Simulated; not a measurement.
Reactions of C₂H₅BF₂, SMILES `CC(F)BF`.

Computed with an electronic-structure code on PBE0-D4/def2-TZVP structures; ΔE is electronic, products minus reactants. CCSD(T)/CBS is the MP2 limit (def2-TZVPP, def2-QZVPP) plus CCSD(T) − MP2 in def2-TZVPP, frozen cores. This one scheme is used for every species. Functionals use def2-TZVPP. Each species was taken in one conformer, which may not be the lowest. Close contacts that the SMILES don't draw, and that count in the energies: Al···F 2.07 Å in `CC(F)[BH][AlH2]`; F···Al 2.04 Å in `[OH][AlH][S]BF`.

```json
{"reaction": "`CC(F)BF` + `OC([SiH3])Cl` → `OC([SiH3])BF` + `CC(F)Cl`", "CCSD(T)/CBS(def2) (kJ/mol)": "-14"}
{"reaction": "`CC(F)BF` + `[NH2][AlH][CH]=O` → `[CH3][Al]([NH2])[CH]=O` + `FBCF`", "CCSD(T)/CBS(def2) (kJ/mol)": "-33"}
{"reaction": "`CC(F)BF` + CH₄ → `CBC(C)F` + H–F", "CCSD(T)/CBS(def2) (kJ/mol)": "134"}
{"reaction": "`CC(F)BF` + `CC[SiH2][SiH3]` → `BC(C)F` + `CC(F)[SiH2][SiH3]`", "CCSD(T)/CBS(def2) (kJ/mol)": "238"}
{"reaction": "`CC(F)BF` + `O[SiH2]S` → `O[SiH2]SBF` + `CCF`", "CCSD(T)/CBS(def2) (kJ/mol)": "-82"}
{"reaction": "`CC(F)BF` + `CC(N)S` → `CC(N)BF` + `CC(F)S`", "CCSD(T)/CBS(def2) (kJ/mol)": "?"}
{"reaction": "`CC(F)BF` + `[AlH3]` → `CC(F)[BH][AlH2]` + H–F", "CCSD(T)/CBS(def2) (kJ/mol)": "?"}
{"reaction": "`CC(F)BF` + `[OH][AlH][SH]` → `[OH][AlH][S]BF` + `CCF`", "CCSD(T)/CBS(def2) (kJ/mol)": "-100"}
```

Fill in the missing values. (Best estimate.)

The program gave: `CC(F)BF` + `CC(N)S` → `CC(N)BF` + `CC(F)S`: -9.9 kJ/mol; `CC(F)BF` + `[AlH3]` → `CC(F)[BH][AlH2]` + H–F: +139.3 kJ/mol.

Largest T1 diagnostic: 0.015, for `[NH2][AlH][CH]=O`.

Wall times of runs on species here (2 to 14 atoms): PBE0-D4/def2-TZVPP single point (23 runs), 0.15 to 7 s each; MP2/def2-QZVPP single point (20 runs), 7.5 to 46 s each; PBE0-D4/def2-TZVP relaxation (23 runs), 0.76 s to 1.7 min each; PBE0-D4/def2-TZVP vibrational analysis (16 runs), 1.2 s to 4.3 min each. They ran on 2 to 4 threads of various AMD EPYC, Arm Neoverse and Intel Xeon processors (where recorded). Some hosts were shared with other jobs. The program was a development build.
